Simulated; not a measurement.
Gas-phase electronic energies from the program, PBE0-D4/def2-TZVP geometries. CCSD(T)/CBS is the MP2 limit (def2-TZVPP, def2-QZVPP) plus CCSD(T) − MP2 in def2-TZVPP, frozen cores. This one scheme is used for every species. For Br outer-core shells are correlated without core-valence functions, which leaves a few kJ/mol of doubt a bond. Scalar relativity is left out up to krypton.

`C[C@H]1O[C@@H]1Br` + H–F → `F[C@@H]1O[C@H]1Br` + CH₄  (substitution at a C–C bond)

`C[C@H]1O[C@@H]1Br`:

```xyz
10

C     1.079   -0.060    0.778
C    -0.276    0.303    0.269
O    -0.328    1.110   -0.921
C    -0.797   -0.188   -0.996
Br   -2.688   -0.431   -1.250
H     1.536    0.793    1.285
H     1.734   -0.366   -0.039
H     1.005   -0.880    1.495
H    -1.017    0.595    1.010
H    -0.248   -0.877   -1.630
```

H–F:

Cartesian coordinates in Å:
```
F -0.408 0.192 -0.090
H 0.408 -0.192 0.090
```

`F[C@@H]1O[C@H]1Br`:

Z-matrix (Å, degrees):
```
C
O 1 1.389
C 1 1.447 2 59.4
F 1 1.343 2 115.2 3 -110.8
H 1 1.086 2 117.2 3 114.2
Br 3 1.911 1 121.3 2 105.0
H 3 1.084 1 121.4 2 -103.5
```

CH₄:

```xyz
5

C     0.000    0.000    0.000
H     0.695   -0.442    0.713
H    -0.669    0.683    0.522
H    -0.583   -0.788   -0.475
H     0.558    0.547   -0.760
```

```csv
level,ΔE (kJ/mol)
MP2/def2-TZVPP,40.6
MP2/CBS(def2),46.6
```

Question: What does CCSD(T)/CBS give? (An estimate is asked.)

Answer: The calculation gave: +37.5 kJ/mol. The listed levels differ from it by 3.1, 9.1 kJ/mol.

Largest T1 diagnostic among the species: 0.011.

Leaving LDA and LC-ωPBE aside and taking each functional with its dispersion term where it has one, the values, not all of them listed here, spread over 16.4 kJ/mol, from B97M-V to PBE-QIDH. LDA lies +4.5 kJ/mol from PBE without D4. From BLYP to BHLYP (50 % exact exchange), in def2-TZVPP and without D4, ΔE moves by +9.3 kJ/mol. In def2-TZVPP, CCSD(T) changes the Hartree–Fock value by +16.1 kJ/mol (the triples alone add +0.7 kJ/mol) and MP2 changes it by +25.3 kJ/mol.

CCSD(T)/CBS has its own doubt, a few kJ/mol and more with outer-core shells, so smaller differences from it don't rank the levels.

Wall times of runs on species here (2 to 10 atoms): PBE0-D4/def2-TZVPP single point (4 runs), 0.15 to 1.2 s each on 2 to 4 threads; LC-wPBE/def2-TZVPP single point (2 runs), 1.1 s each on 4 threads; CCSD(T)/def2-QZVPP single point (2 runs), 0.75 to 4.8 s each on 2 threads; PBE0-D4/def2-TZVP relaxation (4 runs), 0.76 to 11 s each on 2 to 4 threads; CCSD(T)/def2-TZVPP single point (4 runs), 0.25 to 63 s each on 2 to 4 threads; PBE0-D4/def2-TZVP vibrational analysis (4 runs), 1.2 to 62 s each on 2 to 4 threads. They ran on AMD EPYC 9R45 or Intel Xeon Platinum 8488C (where recorded). Some hosts were shared with other jobs. The program was a development build.
